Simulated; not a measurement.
Initial-state core-level shifts of neutral astatine when its valence configuration changes from [Hg] 6p5. All-electron calculation, Dirac Kohn-Sham, PBEsol, spin-unpolarised, spherical densities, point nucleus; open shells fill j = l - 1/2 first. Program: a radial shooting solver on a logarithmic mesh with Libxc functionals. Shifts are changes of the shell-averaged eigenvalues in eV (positive: less bound).

valence	1s	3p	3d	4p
[Xe] 4f14 5d9 6s2 6p6	-6.694	-6.855	-6.897	-6.677
[Xe] 4f14 5d10 6s1 6p6	-2.012	-1.954	-1.952	-1.953
[Xe] 4f14 5d9.5 6s1.5 6p6	-4.334	-4.386	-4.405	-4.299
[Xe] 4f13 5d10 6s2 6p6	-22.568	-26.785	-26.668	-22.230
[Xe] 4f13.5 5d10 6s2 6p5.5	-11.191	-13.280	-13.221	-11.055

Run times: 6 timed runs behind this needed 0.14 s of wall time each, on one thread (processor not recorded).
